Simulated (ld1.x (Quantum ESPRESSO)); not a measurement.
## PBE ultrasoft dataset for silicon, non-relativistic all-electron reference.

* Element: Si
* Generator: ld1.x (Quantum ESPRESSO) 7.5
* Type: ultrasoft
* Functional: PBE
* Relativity: non-relativistic
* Frozen core: [He]
* Valence charge: 12
* Reference configuration: 2s2 2p6 3s2 3p1.5 (charge +0.5)
* Partial waves: 2s (bound): rcut 0.80, rcutus 1.00 bohr; 3s (bound): rcut 0.80, rcutus 1.00 bohr; 2p (bound): rcut 0.85, rcutus 1.10 bohr; 3p (bound): rcut 0.85, rcutus 1.10 bohr
* Local potential: all-electron potential smoothed inside 1.10 bohr (lloc = -1)
* Core correction: none
* Augmentation charge: PSQ, inside the norm-conserving radii

All-electron outer shells of the reference configuration (PBE, non-relativistic, ld1.x):

| shell | level (eV) | outermost node (bohr) | outermost maximum (bohr) |
| --- | --- | --- | --- |
| 2s | -143.28 | 0.15 | 0.45 |
| 2p | -100.03 | – | 0.39 |
| 3s | -14.68 | 0.72 | 1.77 |
| 3p | -7.69 | 0.72 | 2.09 |

Q: Does the generator finish with these settings?

A: Yes, a potential is produced and its reference levels are reproduced.

Q: Estimate the cutoffs (Ry, on a coarse ladder) from which the occupation-weighted sum of valence levels, in a spherical-Bessel basis at the reference potential, stays within 10 and 1 mRy of its value at 400 Ry.

A: 110 Ry and 180 Ry.

Q: What does a ghost test show?

A: No extra level below or beside the all-electron valence levels (s, p, d, f tested).

Q: Is the overlap operator S = 1 + Σ q|β⟩⟨β| positive definite (Bessel basis up to 400 Ry)?

A: Yes: its lowest eigenvalue is 0.12 (p channel).

Q: Which valence shell sets the plane-wave cutoff?

A: 3p: its level needs 160 Ry to come within 1 mRy, against 100 Ry for 3s.

Test run stopped at test 1 of 7 (negative rho).

Timing: the run behind this took 1.1 s on one thread (processor not recorded).
